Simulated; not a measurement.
Calculated with an electronic-structure code (gas phase, PBE0-D4/def2-TZVP geometries, no zero-point term in ΔE). CCSD(T)/CBS is the MP2 limit (def2-TZVPP, def2-QZVPP) plus CCSD(T) − MP2 in def2-TZVPP, frozen cores. This one scheme is used for every species. Functionals use def2-TZVPP. One conformer a species, not always the lowest.

Reaction (silylene formation by 1,1-elimination): `O[SiH](O)CCl` → `CCl` + `O[Si]O`

| level | ΔE (eV) |
| --- | --- |
| B2PLYP | 1.23 |
| r2SCAN | 1.45 |

Q: What does CCSD(T)/CBS give? (Best estimate.)

A: Computed: +1.37 eV. The listed levels differ from it by -0.14, 0.08 eV.

Largest T1 diagnostic among the species: 0.015.

From PBE to PBE0 (25 % exact exchange), in def2-TZVPP and without D4, ΔE moves by +0.18 eV. The D4 term adds +0.17 eV with B3LYP and +0.09 eV with PBE0; it sums over pairs of atoms, weighted by their polarisabilities, and B3LYP, whose exchange is more repulsive, gets the larger term.

B3LYP here is the variant with VWN-RPA as its local correlation; programs differ in this.

CCSD(T)/CBS has its own doubt, a few kJ/mol and more with outer-core shells, so smaller differences from it don't rank the levels.

Wall times of runs on species here (5 to 10 atoms): PBE0-D4/def2-TZVPP single point (3 runs), 0.6 to 2.5 s each on 2 to 4 threads; CCSD(T)/def2-QZVPP single point (2 runs), 28 s to 2.1 min each on 2 threads. The processor was AMD EPYC 7R13 (where recorded). Some hosts were shared with other jobs. The program was a development build.
